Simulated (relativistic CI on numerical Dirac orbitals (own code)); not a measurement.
Computed by Dirac-Coulomb-Breit CI, orbitals from a KLI potential per configuration, model QED (radiative potential, 1s self-energy scaled to tabulated hydrogen-like ionisation energies), unscaled Slater integrals (own radial code, finite nucleus).

Configuration list (outside the closed core [Ne]): 3s2.3p6.3d9, 3s2.3p5.3d10, 3s.3p6.3d10, 3s2.3p6.3d8.4s, 3s2.3p6.3d8.4p, 3s2.3p4.3d10.4s, 3s2.3p6.3d8.4d, 3s2.3p5.3d9.4s, 3s2.3p6.3d8.4f, 3s2.3p4.3d10.4p, 3s2.3p6.3d7.4s2, 3s2.3p5.3d9.4p, 3s2.3p4.3d10.4d, 3s2.3p6.3d7.4s.4p, 3s.3p5.3d10.4s, 3s2.3p5.3d9.4d, 3s2.3p6.3d7.4s.4d, 3s2.3p6.3d8.5s, 3s2.3p6.3d7.4p2, 3s.3p5.3d10.4p, 3s2.3p5.3d9.4f, 3s2.3p5.3d8.4s2, 3s.3p6.3d9.4s, 3s2.3p6.3d8.5p, 3s2.3p6.3d7.4p.4d, 3s.3p5.3d10.4d, 3s2.3p6.3d8.5d, 3s2.3p5.3d8.4s.4p, 3s2.3p6.3d8.5f, 3s2.3p6.3d8.5g, 3p6.3d10.4s, 3s2.3p6.3d7.4d2, 3s.3p6.3d9.4p, 3s2.3p5.3d8.4s.4d, 3s2.3p5.3d8.4p2, 3s2.3p4.3d9.4s2. Levels of other configurations are missing.

At this charge energies of transitions that change n are usually good to better than 1 %, and those within a shell (Δn = 0) to a few per cent.

Outline of the computed level scheme of Rf LXXVIII. Lowest level of each configuration: 3s2.3p6.3d9 2D_5/2 at 0.00 eV; 3s2.3p5.3d10 2P°_3/2 at 949.98 eV; 3s.3p6.3d10 2S_1/2 at 3172.84 eV; 3s2.3p6.3d8.4s 4F_9/2 at 3536.69 eV; 3s2.3p6.3d8.4p 4D°_7/2 at 3715.16 eV.

Some strong electric-dipole decays among the lowest 45 levels: 3s.3p6.3d10 2S_1/2 → 3s2.3p5.3d10 2P°_3/2 (1.1e+14 s⁻¹); 3s2.3p5.3d10 2P°_1/2 → 3s2.3p6.3d9 2D_3/2 (1.0e+14 s⁻¹); 3s2.3p6.3d8.4p 2D°_3/2 → 3s2.3p6.3d9 2D_3/2 (8.4e+13 s⁻¹); 3s2.3p6.3d8.4p 2P°_3/2 → 3s2.3p6.3d9 2D_5/2 (7.8e+13 s⁻¹); 3s2.3p6.3d8.4p 2D°_5/2 → 3s2.3p6.3d9 2D_5/2 (5.6e+13 s⁻¹); 3s2.3p6.3d8.4p 2D°_5/2 → 3s2.3p6.3d9 2D_5/2 (5.6e+13 s⁻¹); 3s2.3p6.3d8.4p 2F°_7/2 → 3s2.3p6.3d9 2D_5/2 (5.3e+13 s⁻¹); 3s2.3p6.3d8.4p 2F°_7/2 → 3s2.3p6.3d9 2D_5/2 (4.7e+13 s⁻¹).

LS names give the leading component of a level, which can be under half, so a name can repeat, a term be missing and a line seem to break the LS rules.

Timing: the run behind this took 5.5 s (wall time) on one thread (processor not recorded).
